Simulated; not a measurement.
Here is a job for the program.
Input:
```yaml
crystal:
  periodic: [false, false, false]
  atoms:
    - {symbol: Ge, position_ang: [0.01332486, -0.01119836, 0.43892087]}
    - {symbol: F, position_ang: [0.62471047, 1.17087434, -0.77062296]}
    - {symbol: F, position_ang: [-0.67208775, -1.13105795, -0.78998457]}
basis:
  gaussian:
    orbitals: 6-31G*
hamiltonian:
  xc: revpbe
```

**Question.** Predict the total energy from REVPBE/6-31G*.

**Answer.** -2276.2531 Eh

**Question.** Give the number of basis functions at the level REVPBE/6-31G*.

**Answer.** 65
